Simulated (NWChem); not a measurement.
```csv
,SMILES,formula,geometry optimised at
A,C1[SiH](CO1)O,C2H6O2Si,PBE-D3(BJ)/def2-SVP
B,O[SiH2]CF,CH5FOSi,B3LYP/6-31G* (spherical d)
C,B1OBOBO1,B3H3O3,PBE0/def2-SVP
D,C(=C(\Cl)F)(/Cl)F,C2Cl2F2,PBE0/def2-SVP
```

Question: Rank by static isotropic polarisability, lowest first, as NWChem gives it at B3LYP/6-31+G*. Flexible species stand in one conformer each, which need not be the lowest.

Answer: B (40.7 bohr³), C (42.7 bohr³), D (49.3 bohr³), A (54.3 bohr³)
